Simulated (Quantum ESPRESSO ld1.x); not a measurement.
Results of a calculation; reference values are marked as such.
The radon ion Rn+, configuration [Hg] 6p5 (the NIST ground configuration).

Code: ld1.x of Quantum ESPRESSO 7.5. Model: non-relativistic Kohn-Sham, revPBE, spin-unpolarised, spherical densities, point nucleus; relativity is left out, which matters for an element this heavy.

Energy parts (hartree):
part                      energy
total                 -21870.453
kinetic                21865.669
electron-nucleus      -51948.555
Hartree                 8603.660
exchange-correlation    -391.227

Orbitals (lengths in bohr, moments of r in powers of bohr):
orbital,occ.,eigenvalue (hartree),<r>,<1/r>
1s,2,-3207.22,0.01759,85.45
2s,2,-547.198,0.07383,20.20
2p,6,-527.982,0.06232,20.24
3s,2,-133.770,0.1849,7.896
3p,6,-124.528,0.1757,7.856
3d,10,-107.282,0.1527,7.798
4s,2,-31.6189,0.4002,3.518
4p,6,-27.4752,0.4013,3.437
4d,10,-19.7945,0.4017,3.273
4f,14,-9.27860,0.3993,2.996
5s,2,-6.23118,0.8596,1.560
5p,6,-4.74667,0.9087,1.463
5d,10,-2.24391,1.061,1.234
6s,2,-0.92947,2.065,0.6169
6p,5,-0.58279,2.405,0.5258

The highest occupied level is 6p at -15.858 eV. Virial ratio -V/T = 2.00022. Summed over all electrons, <r^2> = 68.78 bohr^2, which gives a Langevin (diamagnetic) susceptibility term of -54.5 x 10^-6 cm^3/mol. For comparison, the ionisation energy in NIST's Atomic Spectra Database is 19.0 eV (theoretical). In exact Kohn-Sham theory the highest level is minus the ionisation energy, but local and semilocal functionals leave it too shallow, through self-interaction and a potential that decays too fast; potentials with the right tail come closer. The density falls to 0.001 e/bohr^3 at r = 4.34 bohr.

Beside tabulated values, note that spin-unpolarised runs miss the spin-polarisation part of the exchange energy of open shells.

Time and hardware: the calculation behind this took 0.68 s (wall time) on one thread (processor not recorded).
